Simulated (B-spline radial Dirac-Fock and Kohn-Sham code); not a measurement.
**What relativity does to the binding energies of Cf⁵²⁺**

System: the Cf⁵²⁺ ion, configuration [Kr] 4d10.

Both columns are ΔSCF binding energies of the configuration average from a B-spline atomic structure program: non-relativistic Hartree-Fock with a point nucleus, and Dirac-Fock with a finite nucleus and the Coulomb interaction alone, averaged over the two j levels with weights 2j+1.

| shell | Hartree-Fock (eV) | Dirac-Fock (eV) | shift (eV) | shift (%) |
| --- | --- | --- | --- | --- |
| 1s | 117786.4 | 138495.0 | +20708.61 | +17.58 |
| 2s | 22984.5 | 28789.3 | +5804.82 | +25.26 |
| 2p | 22337.3 | 24369.8 | +2032.43 | +9.10 |
| 3s | 7825.1 | 9386.4 | +1561.30 | +19.95 |
| 3p | 7513.1 | 8133.6 | +620.48 | +8.26 |
| 3d | 6942.5 | 6939.4 | -3.14 | -0.05 |
| 4s | 3621.1 | 4148.0 | +526.97 | +14.55 |
| 4p | 3472.0 | 3692.3 | +220.28 | +6.34 |
| 4d | 3200.5 | 3219.5 | +19.05 | +0.60 |

Relativity binds 1s, 2s, 2p, 3s, 3p, 4s, 4p, 4d more strongly, among those listed most of all 2s in relative terms, and 3d more weakly, because the contracted s and p shells screen the nucleus better.

Values without a named source are computed, but for edge energies of neutral atoms, which are taken from tables.
